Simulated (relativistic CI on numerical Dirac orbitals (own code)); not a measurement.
**Electric-dipole transitions in Cm LI**

These numbers are calculated, not measured: Dirac-Coulomb-Breit CI, orbitals from a KLI potential per configuration, a model potential for QED, unscaled Slater integrals (own radial code, finite nucleus).

Configuration list (outside the closed core [Ar] 3d10): 4s²4p⁶4d¹⁰, 4s²4p⁶4d⁹4f, 4s²4p⁵4d¹⁰4f, 4s4p⁶4d¹⁰4f, 4s²4p⁶4d⁹5s, 4s²4p⁶4d⁹5p, 4s²4p⁶4d⁹5d, 4s²4p⁵4d¹⁰5s, 4p⁶4d¹⁰4f², 4p⁶4d⁹4f³, 4p⁵4d¹⁰4f³, 4p⁶4d⁹4f²5s, 4p⁶4d⁹4f²5p, 4p⁶4d⁹4f²5d. Double excitations out of closed p, d and f shells are left out; levels of such configurations are missing from the list, as are those of other unlisted configurations, and high levels can miss mixing partners. These lack a partner that the ground configuration has and come out too high: 4s²4p⁵4d¹⁰5s.

| λ vac (Å) | Lower | Upper | A (s⁻¹) | log gf | S velocity/length |
| --- | --- | --- | --- | --- | --- |
| 10.265 | 4s²4p⁶4d¹⁰ ¹S0 [1] | 4s²4p⁵4d¹⁰5s ¹P°1 [57] | 1.39e+13 | -0.18 | 0.92 |
| 11.493 | 4s²4p⁶4d¹⁰ ¹S0 [1] | 4s²4p⁶4d⁹5p ¹P°1 [44] | 1.00e+13 | -0.22 | 0.97 |
| 12.311 | 4s²4p⁶4d¹⁰ ¹S0 [1] | 4s²4p⁶4d⁹5p ³D°1 [37] | 7.69e+12 | -0.28 | 0.92 |
| 19.367 | 4s²4p⁶4d⁹4f ³F°2 [15] | 4s²4p⁵4d¹⁰4f ³F2 [39] | 5.59e+12 | 0.20 | 0.92 |
| 19.467 | 4s²4p⁶4d⁹4f ³D°2 [17] | 4s²4p⁵4d¹⁰4f ³D3 [40] | 4.99e+12 | 0.30 | 0.92 |
| 19.532 | 4s²4p⁶4d⁹4f ³H°5 [18] | 4s²4p⁵4d¹⁰4f ³G4 [41] | 8.82e+12 | 0.66 | 0.93 |
| 19.552 | 4s²4p⁶4d⁹4f ³H°4 [14] | 4s²4p⁵4d¹⁰4f ³G3 [38] | 9.19e+12 | 0.57 | 0.93 |
| 19.713 | 4s²4p⁶4d⁹4f ³G°4 [20] | 4s²4p⁵4d¹⁰4f ³G4 [41] | 4.04e+12 | 0.33 | 0.95 |
| 19.741 | 4s²4p⁶4d⁹4f ³F°3 [19] | 4s²4p⁵4d¹⁰4f ³D3 [40] | 5.16e+12 | 0.32 | 0.95 |
| 19.890 | 4s²4p⁶4d⁹4f ³G°3 [16] | 4s²4p⁵4d¹⁰4f ³G3 [38] | 3.77e+12 | 0.19 | 0.96 |
| 23.269 | 4s²4p⁵4d¹⁰4f ³G5 [26] | 4s4p⁶4d¹⁰4f ³F°4 [58] | 5.41e+12 | 0.60 | 0.96 |
| 23.290 | 4s²4p⁵4d¹⁰4f ³G4 [23] | 4s4p⁶4d¹⁰4f ³F°3 [51] | 5.53e+12 | 0.50 | 0.95 |
| 29.051 | 4s²4p⁶4d¹⁰ ¹S0 [1] | 4s²4p⁶4d⁹4f ¹P°1 [21] | 1.01e+13 | 0.58 | 0.71 |
| 35.067 | 4s²4p⁶4d⁹4f ³F°4 [10] | 4s²4p⁵4d¹⁰4f ³F4 [28] | 8.30e+11 | 0.14 | 0.90 |
| 35.248 | 4s²4p⁶4d⁹4f ³H°5 [4] | 4s²4p⁵4d¹⁰4f ³G4 [23] | 2.04e+12 | 0.53 | 0.87 |
| 35.280 | 4s²4p⁶4d⁹4f ³H°6 [8] | 4s²4p⁵4d¹⁰4f ³G5 [26] | 1.97e+12 | 0.61 | 0.87 |
| 35.314 | 4s²4p⁶4d⁹4f ³F°3 [6] | 4s²4p⁵4d¹⁰4f ³F3 [25] | 7.33e+11 | -0.02 | 0.90 |
| 35.320 | 4s²4p⁶4d⁹5s ³D3 [30] | 4s²4p⁵4d¹⁰5s ³P°2 [55] | 2.69e+12 | 0.40 | 0.80 |
| 35.325 | 4s²4p⁶4d⁹4f ³G°5 [11] | 4s²4p⁵4d¹⁰4f ³F4 [28] | 1.48e+12 | 0.40 | 0.87 |
| 35.327 | 4s²4p⁶4d⁹4f ³D°2 [5] | 4s²4p⁵4d¹⁰4f ³D2 [24] | 9.56e+11 | -0.05 | 0.90 |
| 35.405 | 4s²4p⁶4d⁹4f ³G°4 [7] | 4s²4p⁵4d¹⁰4f ³F3 [25] | 1.62e+12 | 0.33 | 0.88 |
| 35.551 | 4s²4p⁶4d⁹4f ³F°4 [10] | 4s²4p⁵4d¹⁰4f ¹F3 [27] | 9.53e+11 | 0.10 | 0.87 |
| 35.740 | 4s²4p⁶4d⁹4f ³F°3 [6] | 4s²4p⁵4d¹⁰4f ³D2 [24] | 1.11e+12 | 0.03 | 0.87 |
| 35.928 | 4s²4p⁶4d⁹4f ³D°3 [12] | 4s²4p⁵4d¹⁰4f ¹F3 [27] | 9.67e+11 | 0.12 | 0.91 |
| 46.583 | 4s²4p⁶4d⁹5p ³F°2 [36] | 4s²4p⁶4d⁹5d ³G3 [67] | 1.69e+12 | 0.59 | 1.01 |
| 46.698 | 4s²4p⁶4d⁹5p ³F°3 [35] | 4s²4p⁶4d⁹5d ³G4 [53] | 1.68e+12 | 0.69 | 1.02 |
| 55.567 | 4s²4p⁶4d⁹5s ³D2 [33] | 4s²4p⁶4d⁹5p ³F°3 [48] | 9.85e+11 | 0.50 | 1.01 |
| 55.590 | 4s²4p⁶4d⁹5s ³D3 [30] | 4s²4p⁶4d⁹5p ³F°4 [42] | 9.88e+11 | 0.61 | 1.01 |
| 81.239 | 4s²4p⁶4d⁹5p ³F°3 [48] | 4s²4p⁶4d⁹5d ³G4 [71] | 4.34e+11 | 0.59 | 1.00 |
| 81.263 | 4s²4p⁶4d⁹5p ³F°4 [42] | 4s²4p⁶4d⁹5d ³G5 [61] | 4.34e+11 | 0.67 | 1.00 |

Terms are leading LS components. Brackets give the number of a level in order of energy, since labels repeat. The list gives strong lines, with weight on those to low levels, among the lowest 200 of 2548 levels, so that lines to higher ones, which can be the strongest, are missing. Levels whose partners in the same complex of configurations lie outside the list can be far off, and so can their lines. Rates are taken at the computed energies, electric ones in the length gauge. A velocity-to-length ratio far from 1 marks an uncertain rate.

At this charge energies of transitions that change n are usually good to better than 1 %, and those within a shell (Δn = 0) to a few per cent.

LS names give the leading component of a level, which can be under half, so a name can repeat, a term be missing and a line seem to break the LS rules.

Timing: the run behind this took 3.3 s on one thread of Arm Neoverse N1. The host was shared with other jobs, which can slow a run.
